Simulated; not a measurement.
Polarisabilities and homonuclear dispersion coefficients (atomic units). Calculated with a radial shooting solver on a logarithmic mesh with Libxc functionals: scalar-relativistic Kohn-Sham, LDA (Slater exchange, Perdew-Wang correlation), spin-unpolarised, spherical densities, finite nucleus; Fermi nuclear charge, rms radius of each element as measured or else 0.836 A^(1/3) + 0.57 fm. Response by self-consistent Sternheimer equations with the Hartree and adiabatic LDA kernel, the relativistic mass of each level held fixed and spin-orbit coupling left out. For heavy and open-shell atoms this level of theory can miss by tens of per cent. "Uncoupled" leaves out the induced potential. Quadrupole and octupole values are given only where no p, d or f shell is open.

| species | configuration | alpha1 (bohr^3) | alpha1, uncoupled | C6 | recommended alpha1 |
|---|---|---|---|---|---|
| Fm | [Rn] 5f12 7s2 | 109.2 | 194.0 | 1502 | 113 +/- 20 |
| Fm+ | [Rn] 5f12 7s1 | 44.98 | 75.98 | 385.2 | - |
| Fm2+ | [Rn] 5f12 | 9.843 | 24.30 | 70.54 | - |
| Fm3+ | [Rn] 5f11 | 6.902 | 15.21 | 48.55 | - |
| Fm4+ | [Rn] 5f10 | 5.388 | 11.04 | 35.92 | - |
| Fm5+ | [Rn] 5f9 | 4.423 | 8.612 | 27.66 | - |
| Fm6+ | [Rn] 5f8 | 3.742 | 7.012 | 21.89 | - |

Recommended values: Schwerdtfeger and Nagle, table of static dipole polarisabilities (2023 update), measured or computed.

Beside tabulated values, note that spin-unpolarised runs miss the spin-polarisation part of the exchange energy of open shells.

Timing: 7 timed runs behind this took 1.8 to 2.1 s of wall time each (median 1.9 s), on one thread (processor not recorded).
